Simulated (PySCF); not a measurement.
Structure problem from calculated spectra and properties.

Formula: C2H2Br4.

* Rotational structure: rotational constants A, B, C: 0.638, 0.545, 0.297 GHz [PBE0-D3(BJ)/def2-TZVP]
* Dipole: 0.00 D [CAM-B3LYP/aug-cc-pVTZ]
* 1H NMR: chemical shifts (computed TMS as zero) by class: 5.88 (2 H) ppm [GIAO PBE0/pcSseg-2]
* 13C NMR: chemical shifts (computed TMS as zero) by class: 86.4 (2 C) ppm [GIAO PBE0/pcSseg-2]
* Polarisability: 110.6 au [CAM-B3LYP/aug-cc-pVTZ]
* Triplet: lowest triplet excitation (Tamm–Dancoff): 4.73 eV [TDA CAM-B3LYP/aug-cc-pVTZ]

Gas-phase values; electronic properties from PySCF, density fitting. Levels stand in brackets. Geometry: PBE0-D3(BJ)/def2-TZVP, one conformer, isolated molecule. The calculation is non-relativistic and has no spin–orbit coupling, an omission that weighs most on bromine. NMR values are class means; diastereotopic atoms form classes of their own.

Question: Give a SMILES that accounts for the data.

Answer: Numbering: `[Br:1][CH:2]([Br:3])[CH:4]([Br:5])[Br:6]`. Its formula, C2H2Br4, gives 0 degrees of unsaturation, so no ring and no π bond. 2 carbons fall into 1 class: sp3 C–Br carbon [C2/C4] (86.4 ppm, 2 C). All hydrogens form one class (5.88 ppm): methine hydrogen. The vanishing dipole is forced by symmetry. The optimised geometry has point group C2h and is an asymmetric top. Structure: 1,1,2,2-tetrabromoethane, `BrC(Br)C(Br)Br`. The assignments are read from this structure; whether some other isomer fits the data as well wasn't checked. NMR values of atoms bound to Br lack the spin–orbit term that these neighbours bring.

Conformer computed: `[Br:1][CH:2]([Br:3])[CH:4]([Br:5])[Br:6]`: Br1–C2–C4–Br5 180°.

Wall time of the runs with 8 atoms in the input: PBE0/pcSseg-2 NMR shielding, 2 min; TDDFT CAM-B3LYP/aug-cc-pVTZ, 3.3 min; PBE0-D3(BJ)/def2-TZVP geometry optimisation, 7.1 min. They ran on one thread of Arm Neoverse V1. This isn't a like-for-like benchmark. The hosts were shared with other jobs, which can slow a run.
